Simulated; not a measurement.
Results of a calculation; reference values are marked as such.
Q: The mean radii <r> (bohr) of the occupied orbitals of an atom or ion are listed with their occupations. Code: a radial shooting solver on a logarithmic mesh with Libxc functionals. Model: Dirac Kohn-Sham, LB94 model potential, spin-unpolarised, spherical densities, finite nucleus; Fermi nuclear charge, rms radius of each element as measured or else 0.836 A^(1/3) + 0.57 fm.

| orbital | occ. | <r> |
|---|---|---|
| 1s1/2 | 2 | 0.01277 |
| 2s1/2 | 2 | 0.05182 |
| 2p1/2 | 2 | 0.04148 |
| 2p3/2 | 2 | 0.05178 |

Name the element and its charge. Open shells, if any, fill j = l - 1/2 first.

A: Z = 96, curium, charge +88: Cm88+ in [He] 2s2 2p4. The 1s radius gives Z: for a bare nucleus <r> = (2 gamma + 1)/(2Z) with gamma = sqrt(1 - (Z/c)^2), 0.01264 bohr for Z = 96, and screening makes it slightly larger (0.01277 here). The occupations add up to 8, and the charge is Z minus that.

Time and hardware: the run behind this took 0.06 s of wall time on one thread (processor not recorded).
